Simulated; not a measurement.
A correction line for r2SCAN-D4/def2-TZVPP: vertical ionisation energy

The vertical ionisation energy (cation less neutral) in eV of 8 molecular compounds of Ga: x at r2SCAN-D4/def2-TZVPP, y at CCSD(T)/def2-TZVPP. Shapes, held fixed at every level: PBE0-D4/def2-TZVP. Flexible molecules stand in one conformer, not always the lowest. Programs: an electronic-structure code.

| molecule | x (eV) | y (eV) |
| --- | --- | --- |
| C2H6BrFGaN (SMILES C[N](C)[Ga]([F])[Br]) | 8.59 | 8.89 |
| C2H8GaNO (SMILES C[O][Ga]([CH3])[NH2]) | 8.86 | 9.51 |
| C4H10ClGa (SMILES C[CH](C)[Ga]([CH3])[Cl]) | 8.87 | ? |
| C2H7GaOS (SMILES C[O][Ga]([CH3])[SH]) | 9.04 | 9.62 |
| C5H12ClGaO (SMILES C[CH2][Ga]([Cl])[O]C(C)C) | 9.21 | 10.03 |
| C4H11ClFGaSi (SMILES C[Si](C)(C)[CH2][Ga]([F])[Cl]) | 9.76 | 10.46 |
| GaH3 (SMILES [GaH3]) | 11.08 | 11.37 |
| GaH(CN)Cl | 11.33 | 11.92 |

Task: Fit y = c + s·x to the known rows and predict y for C4H10ClGa.

Result: 
1. Means of the 7 rows: x = 9.6957, y = 10.257.
2. Σ(Δx)² = 7.1782, Σ(Δx·Δy) = 6.9353, so the slope is 6.9353/7.1782 = 0.96616.
3. Intercept: 10.257 − (0.96616) × 9.6957 = 0.889. The largest residual of the fit is 0.30.
4. C4H10ClGa: 0.889 + 0.96616 × 8.87 = 9.46 eV.

CCSD(T)/def2-TZVPP gives 9.40 eV, so the prediction is off by +0.06 eV, within the largest residual. Uncorrected, r2SCAN-D4/def2-TZVPP misses C4H10ClGa by -0.53 eV, and the other rows by 0.56 on average. The line removes about 90 % of this miss, partly by chance. Left out in turn, the other rows are missed by 0.22 eV on average, so much of the error is systematic among these molecules. Cations run unrestricted. Relativity is left out for Br, Ga. Outer-core shells of Br, Ga are correlated, in sets that cover them unevenly.

Wall-clock times with 4 to 20 atoms in the input: r2SCAN-D4/def2-TZVPP single point (8 runs), 1.3 to 19 s each on 2 to 4 threads, plus one NVIDIA H100 GPU for 6 of the runs; CCSD(T)/def2-TZVPP single point (8 runs), 2.8 to 51 s each on 2 to 4 threads, plus one NVIDIA H100 GPU for 7 of the runs. They ran on 2 to 4 threads of AMD EPYC 7R13 (where recorded), plus one NVIDIA H100 GPU for 13 of the runs. The times give a sense of scale, and aren't a controlled comparison. Some hosts and some GPUs were shared, so the times are rough. The program was a development build.
